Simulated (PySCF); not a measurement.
ClSi, charge +1, singlet, geometry from GFN2-xTB (a state made from the parent by changing its charge). Base run: M062X/pcseg-1 in PySCF.

Input for PySCF:
```python
from pyscf import gto, scf, dft

mol = gto.M(
    atom='''
Si   -0.00000000   -0.00000000   -1.05277662
Cl    0.00000000    0.00000000    0.86699251
''',
    basis='pcseg-1',
    charge=1,
    verbose=4,
)

mf = dft.RKS(mol)
mf.xc = 'm062x'
mf.kernel()
```

The base run was repeated with changes; each row names its change, and settings that it needs were set with it.

```json
[
 {"change": "base", "ΔE vs base (mEh)": "0.000", "grid points": "38064", "electrons on the grid": "30.00000"},
 {"change": "grids.level = 7", "ΔE vs base (mEh)": "0.008", "grid points": "172280", "electrons on the grid": "30.00000"},
 {"change": "grids.level = 2", "ΔE vs base (mEh)": "0.035", "grid points": "23672", "electrons on the grid": "30.00000"},
 {"change": "grids.becke_scheme = stratmann", "ΔE vs base (mEh)": "0.003", "grid points": "38064", "electrons on the grid": "30.00000"},
 {"change": "grids.atom_grid = (50, 194)", "ΔE vs base (mEh)": "-0.009", "grid points": "12728", "electrons on the grid": "30.00000"},
 {"change": "grids.prune = dft.gen_grid.sg1_prune", "ΔE vs base (mEh)": "-0.030", "grid points": "12848", "electrons on the grid": "30.00004"},
 {"change": "grids.radi_method = delley", "ΔE vs base (mEh)": "-0.037", "grid points": "38592", "electrons on the grid": "30.00000"},
 {"change": "grids.atom_grid = (75, 302)", "ΔE vs base (mEh)": "0.039", "grid points": "27520", "electrons on the grid": "30.00000"},
 {"change": "small_rho_cutoff = 0", "ΔE vs base (mEh)": "0.000", "grid points": "38064", "electrons on the grid": "30.00000"},
 {"change": "grids.atom_grid = (99, 590)", "ΔE vs base (mEh)": "0.008", "grid points": "59928", "electrons on the grid": "30.00000"},
 {"change": "grids.atom_grid = (30, 110)", "ΔE vs base (mEh)": "10.875", "grid points": "4888", "electrons on the grid": "29.99978"}
]
```
